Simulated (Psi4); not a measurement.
CBCl$_{2}$NO, singlet, at a GFN2-xTB geometry. Base run: CCSD(T)/def2-SVP (Psi4).

The Psi4 input:
```
memory 2 GB

molecule mol {
0 1
B    -0.357866    0.211830   -0.149749
Cl   -1.710186   -0.850064   -0.044050
Cl   -0.523210    1.805811   -0.758438
N     0.902475   -0.223941    0.265760
C     1.848083   -0.823973    0.675981
O     2.793903   -1.349428    1.059354
}

set {
  basis def2-svp
  reference rhf
  freeze_core true
}

energy('ccsd(t)')
print_variables()
```

The base run was repeated with changes; each row names its change, and settings that it needs were set with it.

| change | ΔE vs base (mEh) | MP2 correlation (Eh) | basis functions | core-seconds (rough) |
|---|---|---|---|---|
| base | 0.000 | -0.79611 | 92 | 90 |
| method = mp3 | 37.921 | -0.79622 | 92 | 6 |
| method = qcisd(t) | -1.428 | -0.79611 | 92 | 50 |
| method = mp4 | -7.767 | -0.79611 | 92 | 40 |
| method = fno-ccsd(t) | 0.000 | -0.79611 | 92 | 60 |
| method = dlpno-mp2 | 51.563 | -0.79613 | 92 | 6 |
| method = ccsd | 28.533 | -0.79611 | 92 | 40 |
| method = mp2 | 51.472 | -0.79622 | 92 | 4 |
